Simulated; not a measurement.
All-electron atom: Cf84+ in [Ne] 3s2 3p2.

Calculated with a radial shooting solver on a logarithmic mesh with Libxc functionals: scalar-relativistic Kohn-Sham, exchange-only LDA, spin-polarised, spherical densities, point nucleus; open shells are filled with parallel spins first (spin-orbit coupling, left out, can overturn this in heavy ions).

Energy parts (eV):
part                   energy
total              -624979.76
kinetic             807087.55
electron-nucleus  -1469747.15
Hartree              43414.09
exchange             -5734.25

Orbitals (lengths in bohr, moments of r in powers of bohr; <r^-3> diverges for s and p1/2):
orbital,occ.,eigenvalue (eV),<r^-3>,<1/r>,<r>
1s up,1,-144164.6,-,138.9,0.01237
1s down,1,-144152.3,-,138.9,0.01236
2s up,1,-34091.97,-,33.07,0.05144
2s down,1,-34081.32,-,33.07,0.05143
2p up,3,-29163.54,64050,26.48,0.04871
2p down,3,-29150.39,64050,26.48,0.04870
3s up,1,-13726.94,-,12.98,0.1259
3s down,1,-13689.35,-,12.98,0.1259
3p up,2,-12314.44,18910,11.14,0.1286
3p down,0,-12277.11,18910,11.14,0.1287
3d up,0,-11452.73,2042,10.25,0.1150
3d down,0,-11420.27,2048,10.26,0.1149
4s up,0,-7270.931,-,6.775,0.2361
4s down,0,-7253.585,-,6.760,0.2365

The highest occupied level is 3p up at -12314.4 eV. For comparison, the ionisation energy in NIST's Atomic Spectra Database is 13450 eV (theoretical). In exact Kohn-Sham theory the highest level is minus the ionisation energy, but local and semilocal functionals leave it too shallow, through self-interaction and a potential that decays too fast; potentials with the right tail come closer. Summed over all electrons, <r^2> = 0.09877 bohr^2, which gives a Langevin (diamagnetic) susceptibility term of -0.0782 x 10^-6 cm^3/mol. Spin moment in Bohr magnetons: 2. The density falls to 0.001 e/bohr^3 at r = 0.41 bohr.

Time and hardware: the calculation behind this took 0.14 s of wall time on one thread (processor not recorded).
